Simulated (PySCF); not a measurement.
Gas-phase reaction: 2 ethylsilane + 4 HCOOH = 2 Si(OH)₃OCH₃ + 3 C₂H₄

Computed with PySCF (xtb for GFN2) and rigid-rotor harmonic-oscillator thermochemistry at 1 bar. † marks an energy on the PBE0/def2-TZVP geometry and frequencies; other levels use their own. 6-31G* has spherical d functions here. All species are closed-shell singlets. B3LYP is the form with VWN-RPA correlation. No R ln 2 is added for the mirror-image form of Si(OH)₃OCH₃. Si(OH)₃OCH₃: computed as isolated molecules; such fragments, hydroxides, amides, oligomers or adducts are transient or little studied in the gas. The harmonic model lacks anharmonicity and excited electronic states, which grow with temperature; levels with a mode under 35 cm⁻¹ are left out. Internal rotation in ethylsilane, HCOOH, Si(OH)₃OCH₃ is treated as a harmonic vibration of one conformer, which makes the entropy rough.

ΔH° and ΔS° at 298 K: B3LYP/6-31G* -602 kJ, -178 J/K; BLYP/def2-TZVP† -699 kJ, -176 J/K; GFN2-xTB -686 kJ, -175 J/K.

With the heat capacities included, give log10 K (1 bar) at 500, 800, 1000, 1200, 1600 K from B3LYP/6-31G*, BLYP/def2-TZVP†, GFN2-xTB.


```json
[
 {"T (K)": "500", "B3LYP/6-31G*": "53.8", "BLYP/def2-TZVP†": "64.1", "GFN2-xTB": "62.7"},
 {"T (K)": "800", "B3LYP/6-31G*": "30.7", "BLYP/def2-TZVP†": "37.2", "GFN2-xTB": "36.3"},
 {"T (K)": "1000", "B3LYP/6-31G*": "23.1", "BLYP/def2-TZVP†": "28.3", "GFN2-xTB": "27.5"},
 {"T (K)": "1200", "B3LYP/6-31G*": "18.0", "BLYP/def2-TZVP†": "22.4", "GFN2-xTB": "21.7"},
 {"T (K)": "1600", "B3LYP/6-31G*": "11.7", "BLYP/def2-TZVP†": "15.0", "GFN2-xTB": "14.4"}
]
```
